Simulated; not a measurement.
Species: Pu II. Configuration: [Rn] 5f6 7s1 (the NIST ground configuration).

All-electron calculation, Dirac Kohn-Sham, PBE, spin-unpolarised, spherical densities, point nucleus; open shells are shared between the two j in proportion to 2j + 1. Program: a radial shooting solver on a logarithmic mesh with Libxc functionals.

Energy parts (hartree):
part                       energy
total                 -29691.7835
kinetic                36900.2402
electron-nucleus      -77116.0018
Hartree                11022.3353
exchange-correlation    -498.3572

Orbitals (lengths in bohr, moments of r in powers of bohr):
| orbital | occ. | eigenvalue (hartree) | <r> | <r^2> | small-component weight |
|---|---|---|---|---|---|
| 1s1/2 | 2 | -4487.427 | 0.01320 | 0.0002456 | 1.34e-01 |
| 2s1/2 | 2 | -845.0235 | 0.05462 | 0.003608 | 3.18e-02 |
| 2p1/2 | 2 | -815.1009 | 0.04412 | 0.002476 | 3.19e-02 |
| 2p3/2 | 4 | -658.3619 | 0.05464 | 0.003640 | 2.67e-02 |
| 3s1/2 | 2 | -214.8867 | 0.1424 | 0.02336 | 1.09e-02 |
| 3p1/2 | 2 | -201.3431 | 0.1336 | 0.02096 | 1.09e-02 |
| 3p3/2 | 4 | -165.0190 | 0.1525 | 0.02705 | 9.36e-03 |
| 3d3/2 | 4 | -143.8722 | 0.1313 | 0.02024 | 9.26e-03 |
| 3d5/2 | 6 | -136.5983 | 0.1369 | 0.02186 | 8.88e-03 |
| 4s1/2 | 2 | -55.55566 | 0.3089 | 0.1079 | 4.00e-03 |
| 4p1/2 | 2 | -49.42507 | 0.3069 | 0.1074 | 3.90e-03 |
| 4p3/2 | 4 | -39.85212 | 0.3440 | 0.1344 | 3.31e-03 |
| 4d3/2 | 4 | -30.18144 | 0.3398 | 0.1330 | 3.10e-03 |
| 4d5/2 | 6 | -28.43457 | 0.3508 | 0.1415 | 2.96e-03 |
| 4f5/2 | 6 | -15.71228 | 0.3379 | 0.1335 | 2.62e-03 |
| 4f7/2 | 8 | -15.24856 | 0.3433 | 0.1376 | 2.56e-03 |
| 5s1/2 | 2 | -12.56103 | 0.6398 | 0.4577 | 1.31e-03 |
| 5p1/2 | 2 | -10.14654 | 0.6641 | 0.4954 | 1.21e-03 |
| 5p3/2 | 4 | -7.82353 | 0.7437 | 0.6208 | 1.01e-03 |
| 5d3/2 | 4 | -4.30627 | 0.8283 | 0.7796 | 8.08e-04 |
| 5d5/2 | 6 | -3.96130 | 0.8565 | 0.8336 | 7.62e-04 |
| 5f5/2 | 2.57143 | -0.31546 | 1.389 | 2.445 | 3.36e-04 |
| 5f7/2 | 3.42857 | -0.27798 | 1.447 | 2.684 | 3.17e-04 |
| 6s1/2 | 2 | -2.01957 | 1.420 | 2.254 | 3.14e-04 |
| 6p1/2 | 2 | -1.32668 | 1.593 | 2.858 | 2.47e-04 |
| 6p3/2 | 4 | -0.96365 | 1.849 | 3.857 | 1.82e-04 |
| 7s1/2 | 1 | -0.32845 | 3.774 | 15.98 | 4.24e-05 |

The highest occupied level is 5f7/2 at -7.564 eV. Summed over all electrons, <r^2> = 74.32 bohr^2, which gives a Langevin (diamagnetic) susceptibility term of -58.9 x 10^-6 cm^3/mol. The density falls to 0.001 e/bohr^3 at r = 4.59 bohr.

Cost: the run behind this took 0.21 s on one thread (processor not recorded).
